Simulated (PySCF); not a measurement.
Ground-state electric properties of a mixed set of molecules.

All values: B3LYP/def2-SVPD (PySCF) at GFN2-xTB geometries, gas phase, one conformer each. Core orbitals are frozen in the response; Δα² is half the sum of the squared differences of the principal polarisabilities.

Task: Rank by polarisability anisotropy Δα, lowest first.
A. `[CH2:1]=[C:2]=[C:3]([CH3:4])[CH:5]([Cl:6])[Cl:7]` with C2–C3–C5–Cl6 -118°
B. `[F:1][CH:2]([F:3])[C:4]([F:5])([F:6])[C:7]([F:8])([F:9])[F:10]` with F1–C2–C4–F5 65°
C. `[CH3:1][C:2](=[O:3])[c:4]1[cH:5][n:6]([CH3:7])[n:8][n:9]1` with C1–C2–C4–C5 -179°
D. `Fc1c(csn1)N`
E. `[CH2:1]=[CH:2]/[CH:3]=[P:4]\[PH2:5]` with C1–C2–C3–P4 176°, C3–P4–P5–H -179° and -87°
F. `CCl` (chloromethane)

Result: B (0.34 Å³), F (1.39 Å³), D (6.02 Å³), A (7.04 Å³), C (7.73 Å³), E (11.13 Å³).

Task: Rank by dipole moment, lowest first.
A. chloromethane, `CCl`
B. `[CH2:1]=[CH:2]/[CH:3]=[P:4]\[PH2:5]` with C1–C2–C3–P4 176°, C3–P4–P5–H -179° and -87°
C. `[CH2:1]=[C:2]=[C:3]([CH3:4])[CH:5]([Cl:6])[Cl:7]` with C2–C3–C5–Cl6 -118°
D. `[O:1]=[CH:2][c:3]1[cH:4][p:5][cH:6][cH:7][n:8]1` with O1–C2–C3–C4 0°
E. `Nc1csnc1F`
F. `[F:1][CH:2]([F:3])[C:4]([F:5])([F:6])[C:7]([F:8])([F:9])[F:10]` with F1–C2–C4–F5 65°

Result: B (1.08 D), F (1.61 D), A (1.95 D), C (2.27 D), D (3.25 D), E (3.95 D).

All values together:

| SMILES | formula | μ (D) | HOMO (eV) | LUMO (eV) | α (Å³) | Δα (Å³) | electrons | α per electron (Å³) |
| --- | --- | --- | --- | --- | --- | --- | --- | --- |
| FC(F)C(F)(F)C(F)(F)F | C3HF7 | 1.61 | -10.25 | 0.18 | 6.57 | 0.34 | 82 | 0.080 |
| CCl | CH3Cl | 1.95 | -8.27 | 0.09 | 4.33 | 1.39 | 26 | 0.167 |
| Nc1csnc1F | C3H3FN2S | 3.95 | -6.29 | -1.08 | 10.08 | 6.02 | 60 | 0.168 |
| O=Cc1cpccn1 | C5H4NOP | 3.25 | -7.41 | -2.88 | 13.52 | 8.86 | 64 | 0.211 |
| CC(=O)c1cn(C)nn1 | C5H7N3O | 3.93 | -7.20 | -1.65 | 12.42 | 7.73 | 66 | 0.188 |
| C=C/C=P\P | C3H6P2 | 1.08 | -6.38 | -2.40 | 14.85 | 11.13 | 54 | 0.275 |
| C=C=C(C)C(Cl)Cl | C5H6Cl2 | 2.27 | -7.50 | -0.79 | 13.98 | 7.04 | 70 | 0.200 |

Conformers: `[F:1][CH:2]([F:3])[C:4]([F:5])([F:6])[C:7]([F:8])([F:9])[F:10]` with F1–C2–C4–F5 65°; `[O:1]=[CH:2][c:3]1[cH:4][p:5][cH:6][cH:7][n:8]1` with O1–C2–C3–C4 0°; `[CH3:1][C:2](=[O:3])[c:4]1[cH:5][n:6]([CH3:7])[n:8][n:9]1` with C1–C2–C4–C5 -179°; `[CH2:1]=[CH:2]/[CH:3]=[P:4]\[PH2:5]` with C1–C2–C3–P4 176°, C3–P4–P5–H -179° and -87°; `[CH2:1]=[C:2]=[C:3]([CH3:4])[CH:5]([Cl:6])[Cl:7]` with C2–C3–C5–Cl6 -118°.

Task: How closely does the mean polarisability follow the number of electrons in this set?

Result: The correlation coefficient is 0.37; α per electron runs from 0.080 to 0.275 Å³.

Cost: 7 timed runs behind this (TDDFT B3LYP/def2-SVPD; inputs of 5 to 16 atoms) took 1.8 s to 1.9 min of wall time each (median 33 s), on one thread of Arm Neoverse V2 (where recorded). Some hosts were shared with other jobs, which can slow a run.
